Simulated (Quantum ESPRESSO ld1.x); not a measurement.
All-electron atom: Cf46+ in [Kr] 4d10 4f6. Method: scalar-relativistic Kohn-Sham, revPBE, spin-unpolarised, spherical densities, point nucleus; computed with ld1.x of Quantum ESPRESSO 7.5.

Normalised radial functions P(r) = r R(r), r in bohr:

r	4s	4p
0.001426	0.4589	0.0265
0.001842	0.5186	0.0395
0.002379	0.5754	0.0588
0.003073	0.6225	0.0870
0.004002	0.6501	0.1294
0.00517	0.6422	0.1881
0.006678	0.5826	0.2695
0.008626	0.4522	0.3783
0.01114	0.2362	0.5155
0.01439	-0.0660	0.6742
0.01859	-0.4257	0.8309
0.02402	-0.7673	0.9378
0.03102	-0.9615	0.9190
0.04008	-0.8518	0.6847
0.05177	-0.3386	0.1809
0.06687	0.4844	-0.5241
0.08638	1.2287	-1.1598
0.1116	1.3195	-1.2945
0.1441	0.4227	-0.6066
0.1862	-1.0717	0.7144
0.2424	-2.1718	1.9104
0.3132	-2.0894	2.1219
0.4046	-1.2208	1.4380
0.5226	-0.4267	0.5984
0.6751	-0.0818	0.1419
0.872	-0.0074	0.0167
1.126	-0.0003	0.0008
1.455	0.0000	0.0000

4s: eigenvalue -3588.7 eV, 3 radial nodes at r = 0.0137, 0.0579, 0.156 bohr, <r> = 0.278 bohr, 90 % of the charge inside 0.395 bohr. 4p: eigenvalue -3120.0 eV, 2 radial nodes at r = 0.0555, 0.163 bohr, <r> = 0.298 bohr, 90 % of the charge inside 0.427 bohr.

Run time: the run behind this needed 0.81 s on one thread of Intel Xeon at 2.6 GHz. The host was shared, so the time is rough.
